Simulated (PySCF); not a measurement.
Isomers of C4H13NSSi, mass 135.054 u with the commonest isotopes. Computed with PBE0/pcSseg-1 in PySCF (dipole) on a GFN2-xTB geometry, gas phase. One conformer each, none proved a minimum here; rigid rotors.

Question: Order these by dipole moment, largest first.
A. `[CH3:1][CH2:2][C@@H:3]([CH3:4])[NH:5][SiH2:6][SH:7]` with C1–C2–C3–C4 174°, C2–C3–N5–Si6 145°, C3–N5–Si6–S7 -177°, N5–Si6–S7–H 57°
B. `[CH3:1][C:2]([CH3:3])([CH2:4][NH2:5])[SiH2:6][SH:7]` with C1–C2–C4–N5 -173°, C2–C4–N5–H -62° and 178°, C1–C2–Si6–S7 165°, C2–Si6–S7–H -173°
C. `[CH3:1][S:2][SiH2:3][NH:4][CH:5]([CH3:6])[CH3:7]` with C1–S2–Si3–N4 64°, S2–Si3–N4–C5 -179°, Si3–N4–C5–C6 151°

Answer: A (2.54 D), C (2.42 D), B (2.11 D).

Question: Order these by rotational constant B, smallest first.
A. `[CH3:1][S:2][SiH2:3][NH:4][CH:5]([CH3:6])[CH3:7]` with C1–S2–Si3–N4 64°, S2–Si3–N4–C5 -179°, Si3–N4–C5–C6 151°
B. `[CH3:1][C:2]([CH3:3])([CH2:4][NH2:5])[SiH2:6][SH:7]` with C1–C2–C4–N5 -173°, C2–C4–N5–H -62° and 178°, C1–C2–Si6–S7 165°, C2–Si6–S7–H -173°
C. `[CH3:1][CH2:2][C@@H:3]([CH3:4])[NH:5][SiH2:6][SH:7]` with C1–C2–C3–C4 174°, C2–C3–N5–Si6 145°, C3–N5–Si6–S7 -177°, N5–Si6–S7–H 57°

Answer: A (817.8 MHz), C (835.7 MHz), B (1273 MHz).

Question: Order these by out-of-plane moment Σ m c² = (Ia + Ib − Ic)/2, largest first.
A. `[CH3:1][S:2][SiH2:3][NH:4][CH:5]([CH3:6])[CH3:7]` with C1–S2–Si3–N4 64°, S2–Si3–N4–C5 -179°, Si3–N4–C5–C6 151°
B. `[CH3:1][C:2]([CH3:3])([CH2:4][NH2:5])[SiH2:6][SH:7]` with C1–C2–C4–N5 -173°, C2–C4–N5–H -62° and 178°, C1–C2–Si6–S7 165°, C2–Si6–S7–H -173°
C. `[CH3:1][CH2:2][C@@H:3]([CH3:4])[NH:5][SiH2:6][SH:7]` with C1–C2–C3–C4 174°, C2–C3–N5–Si6 145°, C3–N5–Si6–S7 -177°, N5–Si6–S7–H 57°

Answer: B (68.79 u·Å²), C (37.06 u·Å²), A (30.86 u·Å²).

```
             SMILES  point group  Ia (u·Å²)  Ib (u·Å²)  Ic (u·Å²)      κ  μa (D)  μb (D)  μc (D)
CC[C@@H](C)N[SiH2]S           C1     180.76     604.76     711.39  -0.88    2.54    0.02    0.05
   CC(C)(CN)[SiH2]S           C1     225.34     397.08     484.84  -0.62    0.97    0.87    1.66
     CS[SiH2]NC(C)C           C1     147.23     618.01     703.53  -0.93    2.06    1.23    0.27
```

Timing: 3 timed runs behind this (PBE0/pcSseg-1 NMR shielding; inputs of 20 atoms) took 34 to 64 s of wall time each, on one thread of Arm Neoverse N1 or Arm Neoverse V1. The hosts were shared, so the times are rough.
